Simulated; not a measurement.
`Cl[SiH2][CH2][GeH3]` + `BN(C)[SiH2][SiH3]` → `BN([SiH2][SiH3])[SiH2]Cl` + `C[CH2][GeH3]`  (redistribution)

Gas-phase electronic energies from the program, PBE0-D4/def2-TZVP geometries. CCSD(T)/CBS adds triple-zeta CCSD(T) − MP2 to the extrapolated MP2 energy (def2 sets, frozen cores). Functionals use def2-TZVPP. B3LYP here is the variant with VWN-RPA as its local correlation; programs differ in this. For Ge outer-core shells are correlated without core-valence functions, which leaves a few kJ/mol of doubt a bond. Scalar relativity is left out up to krypton. Each species was taken in one conformer, which may not be the lowest.

`Cl[SiH2][CH2][GeH3]`:

Z-matrix (Å, degrees):
```
Si
C 1 1.852
Cl 1 2.062 2 110.6
H 1 1.483 2 111.0 3 118.9
H 1 1.483 2 111.0 3 -118.9
Ge 2 1.965 1 113.4 3 -179.8
H 2 1.094 1 109.6 3 59.2
H 2 1.093 1 109.6 3 -58.8
H 6 1.538 2 109.9 1 60.3
H 6 1.538 2 109.9 1 -59.6
H 6 1.537 2 109.6 1 -179.7
```

`BN(C)[SiH2][SiH3]`:

Z-matrix (Å, degrees):
```
C
N 1 1.458
H 1 1.095 2 111.0
H 1 1.090 2 109.8 3 120.1
H 1 1.094 2 111.0 3 -119.9
Si 2 1.758 1 115.8 3 60.0
B 2 1.393 1 121.8 3 -120.0
Si 6 2.336 2 112.2 1 -180.0
H 6 1.492 2 108.4 1 -57.4
H 6 1.492 2 108.4 1 57.4
H 7 1.200 2 119.4 1 180.0
H 7 1.199 2 119.8 1 -0.0
H 8 1.486 6 111.3 2 61.3
H 8 1.486 6 111.3 2 -61.3
H 8 1.490 6 107.3 2 180.0
```

`BN([SiH2][SiH3])[SiH2]Cl`:

Z-matrix (Å, degrees):
```
Si
N 1 1.770
Si 1 2.340 2 110.9
H 1 1.486 2 108.7 3 -122.7
H 1 1.489 2 106.8 3 120.3
B 2 1.412 1 118.6 3 73.7
Si 2 1.734 1 120.3 3 -104.4
H 3 1.487 1 109.7 2 -57.5
H 3 1.486 1 110.1 2 62.5
H 3 1.488 1 109.7 2 -177.2
H 6 1.198 2 120.2 1 -178.3
H 6 1.200 2 119.1 1 1.9
Cl 7 2.057 2 109.3 1 61.3
H 7 1.479 2 110.4 1 -55.3
H 7 1.476 2 109.5 1 -179.8
```

`C[CH2][GeH3]`:

```xyz
11

C    -0.062    1.316   -0.588
C    -0.613    0.243    0.341
Ge    0.456   -1.400    0.334
H    -0.029    0.971   -1.624
H    -0.678    2.220   -0.564
H     0.954    1.605   -0.308
H    -1.636   -0.025    0.062
H    -0.657    0.606    1.372
H     1.899   -1.092    0.778
H     0.505   -1.991   -1.088
H    -0.140   -2.453    1.286
```

```json
{"level": "r2SCAN-D4", "ΔE (kJ/mol)": "-62.1", "difference from CCSD(T)/CBS": "3.7"}
{"level": "PBE0-D4", "ΔE (kJ/mol)": "-60.3", "difference from CCSD(T)/CBS": "5.5"}
{"level": "ωB97M-V", "ΔE (kJ/mol)": "-63.8", "difference from CCSD(T)/CBS": "2.0"}
{"level": "r2SCAN", "ΔE (kJ/mol)": "-60.9", "difference from CCSD(T)/CBS": "4.9"}
{"level": "PBE0", "ΔE (kJ/mol)": "-56.9", "difference from CCSD(T)/CBS": "8.9"}
{"level": "B3LYP", "ΔE (kJ/mol)": "-60.5", "difference from CCSD(T)/CBS": "5.3"}
{"level": "MP2/def2-TZVPP", "ΔE (kJ/mol)": "-67.8", "difference from CCSD(T)/CBS": "-2.0"}
{"level": "CCSD/def2-TZVPP", "ΔE (kJ/mol)": "-65.8", "difference from CCSD(T)/CBS": "0.0"}
{"level": "CCSD(T)/def2-TZVPP", "ΔE (kJ/mol)": "-64.6", "difference from CCSD(T)/CBS": "1.2"}
{"level": "CCSD/CBS(def2)", "ΔE (kJ/mol)": "-67.0", "difference from CCSD(T)/CBS": "-1.2"}
{"level": "CCSD(T)/CBS", "ΔE (kJ/mol)": "-65.8", "difference from CCSD(T)/CBS": "0"}
```

Largest T1 diagnostic among the species: 0.013.

The D4 term adds −5.6 kJ/mol with B3LYP and −3.4 kJ/mol with PBE0; it sums over pairs of atoms, weighted by their polarisabilities, and B3LYP, whose exchange is more repulsive, gets the larger term. In def2-TZVPP, CCSD(T) changes the Hartree–Fock value by +7.3 kJ/mol (the triples alone add +1.2 kJ/mol) and MP2 changes it by +4.1 kJ/mol.

CCSD(T)/CBS has its own doubt, a few kJ/mol and more with outer-core shells, so smaller differences from it don't rank the levels.

Wall-clock times of runs on species here (11 to 15 atoms): PBE0-D4/def2-TZVPP single point (4 runs), 1.9 to 6.5 s each on 2 to 4 threads, plus one NVIDIA H100 GPU for one of the runs; r2SCAN-D4/def2-TZVPP single point (4 runs), 2.7 to 7 s each on 2 to 4 threads, plus one NVIDIA H100 GPU for one of the runs; B97M-V/def2-TZVPP single point (3 runs), 4.5 to 14 s each on 4 threads; PBE0-D4/def2-TZVP relaxation (4 runs), 13 to 71 s each on 2 to 4 threads, plus one NVIDIA H100 GPU for one of the runs; CCSD(T)/def2-TZVPP single point (4 runs), 21 s to 18 min each on 2 to 4 threads, plus one NVIDIA H100 GPU for one of the runs; PBE0-D4/def2-TZVP vibrational analysis (3 runs), 94 s to 4.5 min each on 4 threads. They ran on various AMD EPYC, Arm Neoverse and Intel Xeon processors. The hosts and some GPUs were shared, and the program was a development build.
